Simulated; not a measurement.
Values are calculated unless marked as measured or tabulated.
All-electron atom: Nb III in [Kr] 4d3.

Code: a radial shooting solver on a logarithmic mesh with Libxc functionals. Model: scalar-relativistic Kohn-Sham, LDA (Slater exchange, Perdew-Wang correlation), spin-unpolarised, spherical densities, point nucleus.

Energy parts (eV):
| part | energy |
|---|---|
| total | -103805.114 |
| kinetic | 106850.696 |
| electron-nucleus | -249518.337 |
| Hartree | 41966.673 |
| exchange-correlation | -3104.147 |

Orbitals (lengths in bohr, moments of r in powers of bohr; <r^-3> diverges for s and p1/2; r(90%) holds 90 % of the orbital's charge):
orbital	occ.	eigenvalue (eV)	r(90%)	<r^-3>	<r^2>	<r>
1s	2	-18799.64	0.0647	-	0.001761	0.03613
2s	2	-2645.568	0.244	-	0.02951	0.1582
2p	6	-2366.004	0.225	2343	0.02321	0.1378
3s	2	-455.6277	0.657	-	0.2261	0.4441
3p	6	-364.2535	0.676	383.9	0.2322	0.4464
3d	10	-214.3761	0.695	50.53	0.2265	0.4333
4s	2	-76.0176	1.68	-	1.509	1.153
4p	6	-52.0186	1.92	53.82	1.908	1.290
4d	3	-19.3235	2.92	3.610	4.100	1.856

The highest occupied level is 4d at -19.323 eV. For comparison, the ionisation energy in NIST's Atomic Spectra Database is 25.040 eV (semi-empirical). In exact Kohn-Sham theory the highest level is minus the ionisation energy, but local and semilocal functionals leave it too shallow, through self-interaction and a potential that decays too fast; potentials with the right tail come closer. The density falls to 0.001 e/bohr^3 at r = 3.65 bohr. Summed over all electrons, <r^2> = 31.08 bohr^2, which gives a Langevin (diamagnetic) susceptibility term of -24.6 x 10^-6 cm^3/mol.

Beside tabulated values, note that spin-unpolarised runs miss the spin-polarisation part of the exchange energy of open shells.

Timing: the calculation behind this took 0.13 s of wall time on one thread (processor not recorded).
